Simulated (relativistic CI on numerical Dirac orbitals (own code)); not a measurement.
# Sensitivity of the levels of Es32+ to α and to the nuclear radius

Calculated at this level of theory: Dirac-Coulomb-Breit CI, separate exchange-only KLI orbitals for each configuration, derivatives by finite differences, unscaled Slater integrals, QED left out (own radial code, finite nucleus).

Configuration list (outside the closed core [Kr] 4d10 4f14): 5s²5p⁵, 5s5p⁶, 5s²5p⁴5d, 5s5p⁵5d, 5s²5p⁴5f, 5s5p⁵5f. Double excitations out of closed p, d and f shells are left out; levels of such configurations are missing from the list, as are those of other unlisted configurations, and high levels can miss mixing partners.

With x = (α/α₀)² − 1 an excitation energy changes as ω = ω₀ + qx; K = 2q/ω₀ is the relative enhancement. Terms are leading LS components, so labels can repeat. The field-shift factor is F = δν/δ⟨r²⟩ for the transition from the lowest level.

Lowest level 5s²5p⁵ ²P°3/2.

| Level | ω₀ (cm⁻¹) | q (cm⁻¹) | F (GHz/fm²) |
| --- | --- | --- | --- |
| 5s²5p⁵ ²P°1/2 | 893494 | 1.342e+06 | -1070 |
| 5s²5p⁴5d ⁴D3/2 | 979888 | 52160 | 78.9 |
| 5s²5p⁴5d ⁴D5/2 | 995637 | 60430 | 78.2 |
| 5s²5p⁴5d ⁴P1/2 | 999101 | 64110 | 32.7 |
| 5s²5p⁴5d ²F7/2 | 1008386 | 53640 | 76.4 |
| 5s²5p⁴5d ²D3/2 | 1058736 | 58640 | 79.9 |
| 5s²5p⁴5d ²F7/2 | 1140143 | 212500 | 98.5 |
| 5s²5p⁴5d ⁴F9/2 | 1144906 | 211700 | 97.9 |
| 5s²5p⁴5d ²P1/2 | 1168817 | 254300 | -140 |
| 5s²5p⁴5d ²D5/2 | 1224169 | 213700 | 106 |
| 5s²5p⁴5d ²P3/2 | 1261532 | 225700 | 91 |
| 5s²5p⁴5d ²D5/2 | 1284068 | 231900 | 78.9 |
| 5s5p⁶ ²S1/2 | 1614758 | 1.468e+06 | -6440 |

At this charge energies of transitions that change n are usually good to better than 1 %, and those within a shell (Δn = 0) to a few per cent.

Q: Which transition from the lowest level has the largest |K|?

A: 5s²5p⁵ ²P°1/2 at 893494 cm⁻¹, K = 3.
